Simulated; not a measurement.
Excited configurations of No71+: one electron is placed in a higher orbital outside [Ar] 3d10 4s2. The ground configuration is [Ar] 3d10 4s2 4p1. All-electron calculation, scalar-relativistic Kohn-Sham, PBE, spin-polarised, spherical densities, finite nucleus; open shells are filled with parallel spins first (spin-orbit coupling, left out, can overturn this in heavy ions); Fermi nuclear charge, rms radius 5.9 fm (estimated from 0.836 A^(1/3) + 0.57 fm). Program: a radial shooting solver on a logarithmic mesh with Libxc functionals. Excitation = E - E(ground); binding = E(ion) - E, where the ion is the core of charge +72; n* = 72/sqrt(2 binding) in atomic units. These energies are relativistic, and a one-electron ion of charge +72 with no core already has n* below n in this formula (scalar-relativistic equation, point nucleus: 4d 3.970, 4f 3.986, 5s 4.872, 5d 4.965, 6s 5.869, 6d 5.962, 7s 6.866, 7p 6.922, 7d 6.959). The quantum defect is therefore taken as that value minus n*, so that it holds no relativistic shift of the bare ion.

\begin{tabular}{lrrrr}
outer orbital & excitation (eV) & binding (eV) & n* & quantum defect \\ \hline
4d & 454.59 & 4982.2 & 3.763 & 0.208 \\
4f & 792.49 & 4644.3 & 3.897 & 0.089 \\
5s & 1815.4 & 3621.4 & 4.413 & 0.459 \\
5d & 2329.1 & 3107.7 & 4.764 & 0.201 \\
6s & 3025.2 & 2411.6 & 5.408 & 0.460 \\
6d & 3310.2 & 2126.6 & 5.759 & 0.203 \\
7s & 3716.8 & 1720.0 & 6.404 & 0.462 \\
7p & 3815.3 & 1621.5 & 6.595 & 0.327 \\
7d & 3890.9 & 1545.9 & 6.755 & 0.204 \\
\end{tabular}

The Delta-SCF ionisation energy is 5436.8 eV (NIST Atomic Spectra Database: 5850 eV, theoretical). Self-interaction in the functional shifts the binding energies and quantum defects, so they are the method's values and not measured ones. Open shells are spherical and high-spin; term and fine-structure splittings are not resolved. Spin-orbit splitting is averaged out at the scalar-relativistic level.

Run times: 11 timed runs behind this took 0.21 to 0.23 s of wall time each (median 0.22 s), on one thread (processor not recorded).
